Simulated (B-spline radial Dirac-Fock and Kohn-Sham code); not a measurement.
Ionisation of each subshell: Po¹⁴⁺

System: polonium as Po¹⁴⁺, [Xe] 4f14 5d2; nuclear rms radius 5.5628 fm (A = 209).

Input file task.json (cfg lists n, l and occupation; rrms is the nuclear radius in fm):

```json
{"items": [{
  "Z": 84,
  "q": 14,
  "cfg": [[1, 0, 2], [2, 0, 2], [2, 1, 6], [3, 0, 2], [3, 1, 6], [3, 2, 10], [4, 0, 2], [4, 1, 6], [4, 2, 10], [4, 3, 14], [5, 0, 2], [5, 1, 6], [5, 2, 2]],
  "A": 209,
  "rrms": 5.5628,
  "do": ["binding"]
}]}
```

Launch: `python xray_run.py task.json out`

The computed values come from a radial finite-basis atomic code: Dirac-Fock energy differences between relaxed states, corrected for Breit and QED terms. Electron correlation is not included. Energies are counted from the vacuum level.

All terms are in eV, carry their sign (relaxation lowers the binding energy) and add up to the binding energy; ⟨r⟩ is the mean radius of the orbital in the initial state.

```
subshell  −ε (Koopmans)  relaxation    Gaunt  retardation      QED  binding energy  ⟨r⟩ (bohr)
      1s        94010.7      -89.17  -387.58        36.71  -185.83         93384.8       0.016
      2s        17345.1      -50.58   -44.91         3.35   -29.05         17223.9       0.065
   2p1/2        16653.5      -55.72   -76.43         7.77    -1.13         16528.0       0.053
   2p3/2        14193.4      -51.22   -50.49        11.40    -3.39         14099.7       0.062
      3s         4486.8      -25.63    -8.54         0.60    -6.82          4446.4       0.168
   3p1/2         4175.9      -26.94   -14.75         1.28    -0.45          4135.1       0.159
   3p3/2         3616.0      -24.51    -9.35         2.24    -0.88          3583.5       0.175
   3d3/2         3114.0      -27.74    -6.57         0.62     0.50          3080.8       0.152
   3d5/2         2996.8      -26.91    -4.55         0.68     0.20          2966.2       0.157
      4s         1286.5       -8.08    -1.90         0.14    -1.74          1274.9       0.369
   4p1/2         1149.5       -8.12    -3.32         0.29    -0.08          1138.3       0.370
   4p3/2         1008.4       -6.87    -1.93         0.52    -0.19           999.9       0.403
   4d3/2          785.3       -7.00    -1.04         0.09     0.14           777.5       0.406
   4d5/2          758.7       -6.61    -0.58         0.11     0.07           751.6       0.416
   4f5/2          468.1       -6.89     0.08        -0.06     0.11           461.4       0.418
   4f7/2          461.9       -6.69     0.28        -0.05     0.09           455.5       0.424
      5s          444.3       -1.03    -0.44         0.03    -0.41           442.4       0.784
   5p1/2          389.2       -0.99    -0.72         0.06    -0.01           387.5       0.818
   5p3/2          356.8       -0.78    -0.41         0.12    -0.03           355.7       0.880
      5d          277.8       -0.54    -0.12         0.02     0.03           277.2       0.993
```

For the deepest level, K (1s), the Breit terms make up -0.376 % of the binding energy, QED -0.199 % and orbital relaxation -0.095 %.

Spin-orbit splittings: 2p 2428.3 eV, 3p 551.5 eV, 3d 114.6 eV, 4p 138.3 eV, 4d 25.88 eV, 4f 5.86 eV, 5p 31.83 eV.

Going to the tabulated ground configuration of the next ion removes an electron from O4,5 (5d), computed at 277.2 eV. NIST lists 281 ± 3 eV as the ionisation energy of this species (theoretical), +3.83 eV from the computed value. Where a p, d or f shell is open in either ion the computed value averages over both j values and all terms, while the table refers to the lowest levels; that difference holds spin-orbit splitting (largest in heavy or highly charged ions), term energies where several electrons share open shells, and correlation, and it can reach 10 % or more.
